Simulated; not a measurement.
Reactions of `N[SiH](Cl)Cl`.

Computed with an electronic-structure code on PBE0-D4/def2-TZVP structures; ΔE is electronic, products minus reactants. CCSD(T)/CBS is the MP2 limit (def2-TZVPP, def2-QZVPP) plus CCSD(T) − MP2 in def2-TZVPP, frozen cores. This one scheme is used for every species, atoms too. Open shells (•) are unrestricted, without spin–orbit coupling. Spin–orbit coupling would lower the free atoms: a little for F. Bonds to Se are less sure, by a few kJ/mol each and by 10 to 20 or more in all where they break to atoms, as the def2 sets lack core-valence functions. Scalar relativity is left out up to krypton. Each species was taken in one conformer, which may not be the lowest.

Question: Order these by ΔE at CCSD(T)/CBS, lowest first. (An estimate is asked.)
A. `N[SiH](Cl)Cl` + `N[SiH]([SiH3])Cl` → `N[SiH](Cl)[Si](N)(Cl)Cl` + SiH₄
B. `N[SiH](Cl)Cl` + H–F → `F[SiH](Cl)Cl` + NH₃
C. `N[SiH](Cl)Cl` + `[SiH3]`• → `[NH][SiH](Cl)Cl`• + SiH₄
D. `N[SiH](Cl)Cl` + `N[SiH](F)[SeH]` → `N[SiH](F)[Si](N)(Cl)Cl` + H₂Se
E. `N[SiH](Cl)Cl` + CH₃SH → `CS[SiH](N)Cl` + HCl
F. `N[SiH](Cl)Cl` + `OCF` → `N[Si@@H](Cl)[C@H](O)F` + HCl
G. `N[SiH](Cl)Cl` + HCl → trichlorosilane + NH₃
H. `N[SiH](Cl)Cl` + F• → `N[Si](Cl)Cl`• + H–F

Answer: H (-1.92 eV), B (-0.78 eV), G (-0.31 eV), A (-0.05 eV), E (+0.36 eV), D (+0.74 eV), C (+1.04 eV), F (+1.30 eV).

Largest T1 diagnostic: 0.015, for `[SiH3]`•.

Wall-clock times of runs on species here (2 to 12 atoms): PBE0-D4/def2-TZVPP single point (19 runs), 0.15 to 8 s each on 2 to 4 threads, plus one NVIDIA H100 GPU for 2 of the runs; PBE0-D4/def2-TZVP vibrational analysis (16 runs), 1.2 s to 3.4 min each on 2 to 4 threads. They ran on various AMD EPYC, Arm Neoverse and Intel Xeon processors (where recorded). Some hosts and some GPUs were shared, so the times are rough. The program was a development build.
